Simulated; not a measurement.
Species: the tennessine ion Ts0.75+. Configuration: [Rn] 5f14 6d9.25 7s2 7p5 (fractional occupations, a model configuration). Calculated with a radial shooting solver on a logarithmic mesh with Libxc functionals: scalar-relativistic Kohn-Sham, r2SCAN, spin-unpolarised, spherical densities, finite nucleus; meta-GGA in the generalised Kohn-Sham scheme; Fermi nuclear charge, rms radius 6.13 fm (estimated from 0.836 A^(1/3) + 0.57 fm).

Normalised radial functions P(r) = r R(r), r in bohr:

r              6p       6d
0.002066   0.0238   0.0003
0.002822   0.0371   0.0006
0.003886   0.0578   0.0014
0.005309   0.0871   0.0031
0.007253   0.1275   0.0068
0.009908   0.1780   0.0143
0.01365    0.2323   0.0299
0.01864    0.2671   0.0585
0.02547    0.2475   0.1071
0.03479    0.1317   0.1772
0.04791   -0.0928   0.2539
0.06546   -0.3145   0.2794
0.08942   -0.3224   0.1746
0.1222     0.0223  -0.0876
0.1682     0.4494  -0.3510
0.2298     0.3175  -0.2783
0.314     -0.3854   0.1901
0.429     -0.6624   0.5453
0.586      0.1173   0.2213
0.807      1.0681  -0.5651
1.103      1.1208  -1.0107
1.506      0.5844  -0.8591
2.058      0.1652  -0.4522
2.834      0.0229  -0.1480
3.871      0.0015  -0.0301
5.289      0.0000  -0.0032
7.226      0.0000  -0.0001

6p: eigenvalue -114.76 eV, 4 radial nodes at r = 0.0425, 0.120, 0.268, 0.567 bohr, <r> = 1.02 bohr, 90 % of the charge inside 1.45 bohr. 6d: eigenvalue -40.849 eV, 3 radial nodes at r = 0.112, 0.281, 0.645 bohr, <r> = 1.33 bohr, 90 % of the charge inside 1.94 bohr.

The calculation behind this took 0.19 s on one thread (processor not recorded).
